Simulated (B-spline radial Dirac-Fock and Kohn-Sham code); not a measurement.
# Cm⁶⁹⁺: scattering cross sections and density moments

System: curium as Cm⁶⁹⁺ in the configuration [Ar] 3d9.

The run's input, task.json:

```json
{"items": [{
  "Z": 96,
  "q": 69,
  "cfg": [[1, 0, 2], [2, 0, 2], [2, 1, 6], [3, 0, 2], [3, 1, 6], [3, 2, 9]],
  "A": 247,
  "rrms": 5.8153,
  "do": ["scatter"],
  "s": [0.0, 0.05, 0.06, 0.08, 0.1, 0.13, 0.17, 0.21, 0.26, 0.34, 0.42, 0.54, 0.68, 0.86, 1.09, 1.38, 1.74, 2.21, 2.79, 3.53, 4.47, 5.66, 7.17],
  "pz": [0, 0.1, 0.2, 0.3, 0.4, 0.5, 0.6, 0.8, 1.0, 1.2, 1.4, 1.6, 1.8, 2.0, 2.5, 3.0, 4.0, 5.0, 7.0, 10.0, 15.0, 20.0, 30.0, 40.0, 60.0, 100.0],
  "hv_scatter": [1000, 5000, 8047.8, 10000, 17479.3, 30000, 100000, 500000]
}]}
```

Run with: `python xray_run.py task.json out`

Method: Dirac-Fock densities. Computed with a radial B-spline solver.

```
Sum of ⟨r⟩                          : 2.656 bohr
Sum of ⟨r²⟩                         : 0.3653 bohr²
Sum of ⟨1/r⟩                        : 671.33 per bohr
Langevin diamagnetic susceptibility : -0.289 × 10⁻⁶ cm³/mol
Lamb shielding (α²/3)Σ⟨1/r⟩         : 11920 ppm
```

Coherent scattering is the Thomson cross section weighted by f₀², without anomalous dispersion; incoherent scattering is Klein-Nishina weighted by S. The Lamb formula is the non-relativistic shielding expression. Electron correlation is left out. A dash stands where the photon energy is too low for the impulse approximation behind that column.

| hν (keV) | coherent (b) | incoherent (b) | incoherent per electron (b) |
| --- | --- | --- | --- |
| 1 | 484.6 | – | – |
| 5 | 477.2 | – | – |
| 8.0478 | 465.3 | – | – |
| 10 | 455.1 | – | – |
| 17.4793 | 402.7 | – | – |
| 30 | 298.3 | – | – |
| 100 | 67.68 | 7.607 | 0.282 |
| 500 | 4.446 | 7.124 | 0.264 |

Incoherent scattering overtakes coherent scattering between 100 and 500 keV.
